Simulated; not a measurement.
C2HBeN: where a starting geometry ends

The starting geometry of this gas-phase triplet was optimised with GFN2-xTB as a singlet.

```xyz
5

C    -0.0044   -0.1750    2.4596
C     0.4549   -1.0160    1.4466
Be   -1.5484   -0.3365    2.4163
N     0.8262   -1.7161    0.6052
H     0.7928    0.3369    2.9755
```

Where would you expect an optimisation with B3LYP-D3(BJ)/6-311G** to take it?

It keeps its bonds.

The energy falls by 0.29 eV over 9 steps:

```tsv
step	E − E(last) (eV)
1	0.295
2	0.117
3	0.029
4	0.021
5	0.007
6	0.002
7	0.000
8	0.000
9	0.000
```

Final geometry (Å):

```json
{"atom": "C", "x (Å)": "-0.0196", "y (Å)": "-0.2530", "z (Å)": "2.3712"}
{"atom": "C", "x (Å)": "0.5471", "y (Å)": "-1.0524", "z (Å)": "1.3950"}
{"atom": "Be", "x (Å)": "-1.6758", "y (Å)": "-0.1730", "z (Å)": "2.6212"}
{"atom": "N", "x (Å)": "0.9723", "y (Å)": "-1.7462", "z (Å)": "0.5540"}
{"atom": "H", "x (Å)": "0.6972", "y (Å)": "0.3180", "z (Å)": "2.9618"}
```

Frequencies at the end are all real (lowest 176 cm⁻¹). Open shells are spin-unrestricted. The triplet needn't be the ground state. Run with an electronic-structure code, 55 s on 1 thread of Intel(R) Xeon(R) Processor @ 2.50GHz (Skylake/Cascade Lake) (shared host).
